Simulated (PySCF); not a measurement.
Br2Ge, charge +1, doublet, at a GFN2-xTB geometry of the parent state (a state made from the parent by changing its charge; the spin is typed, not shown lowest).

PySCF was given this input:
```python
from pyscf import gto, scf, dft

mol = gto.Mole()
mol.atom = '''
    Ge    0.01772041    0.00659318    1.06702307
    Br    1.10832851   -1.68300099   -0.49594218
    Br   -1.12453002    1.67697294   -0.47962177
'''
mol.basis = '3-21g'
mol.charge = 1
mol.spin = 1
mol.verbose = 4
mol.build()

mf = dft.UKS(mol)
mf.xc = 'b3lyp'
mf.kernel()
```

Question: What does this run give for the nuclear repulsion energy, HOMO energy, number of basis functions?

Answer: 
- nuclear repulsion energy = 626.0841 Eh
- HOMO energy = -13.33 eV
- number of basis functions = 66

These values belong to the state on which the SCF converged, which isn't shown to be the lowest.
